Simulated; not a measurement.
# Molecular dynamics of CH6BFO

The input (input.yaml):

```yaml
crystal:
  periodic: [false, false, false]
  atoms:
    - { symbol: B, position_ang: [0.025474, 0.284134, 0.038345] }
    - { symbol: O, position_ang: [0.102166, -0.003675, 1.632627] }
    - { symbol: H, position_ang: [-0.805573, -0.2824, 1.889151] }
    - { symbol: C, position_ang: [1.387106, -0.02938, -0.698236] }
    - { symbol: H, position_ang: [1.543918, -1.123735, -0.736499] }
    - { symbol: H, position_ang: [1.384309, 0.344145, -1.737324] }
    - { symbol: H, position_ang: [2.254716, 0.413022, -0.179618] }
    - { symbol: F, position_ang: [-1.177774, -0.15657, -0.455081] }
    - { symbol: H, position_ang: [-0.08769, 1.666465, 0.269763] }
    - { symbol: H, position_ang: [-0.052954, 1.168695, 1.20667] }
basis:
  gaussian: { orbitals: "6-31G*" }
hamiltonian:
  xc: revpbe
  dispersion: d4
md:
  timestep: 0.5
  n_steps: 200
  ensemble: nve
  temperature: 100.0
  initial_velocities: maxwell_boltzmann
  seed: 10944
```

Launched with:

```bash
$ dft run input.yaml --threads 1 --pin off --max-ram 2048MiB --backend cpu --events-out ev --progress --plain --runs-dir out
```

It starts at the highest image of a converged band. Of that band: Neighbouring images differ by up to 1.3 eV, so the band resolves the path poorly. A vibrational analysis at the climbing image gives one clearly imaginary mode, 1283i cm⁻¹: a first-order saddle point.

Output, in part (step lines, the closing report, with atoms numbered from 0):

```
md step     0: t =     0.00 fs  T =   100.0 K  F+E_penalty+E_count = -6573.64994675 eV  E_kin = 0.103408 eV  conserved = -6573.54653875 eV  (25 SCF iters)
[... lines left out ...]
Total energy: -6575.24301159 eV, -241.6357238163 hartree
Atom 0 at     0.072402    -0.303670     0.299270 Å, force    -1.286666     1.359640    -2.953936 eV/Å
Atom 1 at     0.162495    -0.640196     1.577629 Å, force    -0.527746    -1.446758     2.143537 eV/Å
Atom 2 at    -0.604837    -1.131910     1.985646 Å, force     0.448479     0.837101    -0.505383 eV/Å
Atom 3 at     1.375392    -0.074427    -0.565310 Å, force     0.747886    -2.231262     0.567861 eV/Å
Atom 4 at     1.402528    -1.001249    -1.235338 Å, force    -0.159921     0.857251     0.195013 eV/Å
Atom 5 at     1.414373     0.798940    -1.212340 Å, force     0.141688     0.349317    -0.063443 eV/Å
Atom 6 at     2.296527    -0.266962     0.071109 Å, force    -0.630088     0.808370    -0.558349 eV/Å
Atom 7 at    -1.163398    -0.114513    -0.375114 Å, force     1.266356    -0.533593     1.174678 eV/Å
Atom 8 at    -1.128038     9.747833    -2.158208 Å, force    -0.692715    -0.781970    -0.712271 eV/Å
Atom 9 at    -0.736022    10.190249    -1.755102 Å, force     0.692726     0.781905     0.712295 eV/Å
Dipole moment:    -0.030627    -0.227253     0.185134 e Å
```

The steps, from the saved trajectory:

| time (fs) | T (K) | potential energy less start (eV) | conserved less start (meV/atom) |
| --- | --- | --- | --- |
| 0 | 100 | 0.000 | 0.00 |
| 3 | 55 | 0.048 | 0.10 |
| 6 | 70 | 0.032 | 0.08 |
| 9 | 150 | -0.051 | 0.06 |
| 12 | 332 | -0.239 | 0.11 |
| 15 | 735 | -0.657 | 0.03 |
| 18 | 1262 | -1.202 | -0.04 |
| 21 | 1655 | -1.607 | 0.02 |
| 24 | 1720 | -1.675 | 0.02 |
| 27 | 1698 | -1.653 | -0.03 |
| 30 | 1734 | -1.690 | 0.00 |
| 33 | 1693 | -1.648 | 0.02 |
| 36 | 1564 | -1.513 | 0.10 |
| 39 | 1562 | -1.512 | 0.04 |
| 42 | 1581 | -1.532 | -0.05 |
| 45 | 1482 | -1.429 | -0.02 |
| 48 | 1317 | -1.256 | 0.15 |
| 51 | 1386 | -1.329 | 0.08 |
| 54 | 1577 | -1.528 | -0.03 |
| 57 | 1701 | -1.655 | -0.02 |
| 60 | 1726 | -1.681 | -0.03 |
| 63 | 1632 | -1.583 | 0.10 |
| 66 | 1641 | -1.592 | 0.10 |
| 69 | 1714 | -1.670 | -0.08 |
| 72 | 1669 | -1.623 | -0.05 |
| 75 | 1573 | -1.522 | 0.08 |
| 78 | 1546 | -1.494 | 0.05 |
| 81 | 1471 | -1.417 | 0.07 |
| 84 | 1437 | -1.383 | -0.04 |
| 87 | 1388 | -1.332 | -0.05 |
| 90 | 1419 | -1.363 | 0.08 |
| 93 | 1554 | -1.502 | 0.10 |
| 96 | 1686 | -1.641 | -0.06 |
| 99 | 1637 | -1.590 | 0.01 |

The run went to its last step. The conserved energy stayed within 0.17 meV per atom of its start (net change 0.048 meV per atom), so the integration is sound. The kinetic energy rose, since the run started high on the potential surface and went downhill. It ends in pieces (CH4BFO + H2), so much of that is their flight and rotation, not heat. A run of 0.1 ps of so small a system gives no equilibrium averages. The orbitals stay closed-shell, which can raise the energy where a bond breaks towards radicals; this wasn't checked here.

Between its relaxed ends the band would form B1–H9, O2–H10 and break B1–O2, H9–H10. These pairs go: B1–H9 1.41 → 10.42 Å, O2–H10 1.26 → 11.37 Å, B1–O2 1.62 → 1.32 Å, H9–H10 1.06 → 0.72 Å. In the last frame they stand as before the step (other bonds may differ from the relaxed reactants and products). It ends as CH4BFO + H2. Pairs count as bonded within 1.25 times the sum of covalent radii (0.12 Å more for H–H).

Last frame:

```xyz
10
Properties=species:S:1:pos:R:3
B 0.072 -0.304 0.299
O 0.163 -0.640 1.578
H -0.605 -1.132 1.986
C 1.375 -0.074 -0.565
H 1.403 -1.001 -1.235
H 1.414 0.799 -1.212
H 2.296 -0.267 0.071
F -1.163 -0.115 -0.375
H -1.128 9.748 -2.158
H -0.736 10.190 -1.755
```

Time of the run: 6.4 min on 1 thread of Arm Neoverse V1 (shared host), peak memory 0.12 GiB.
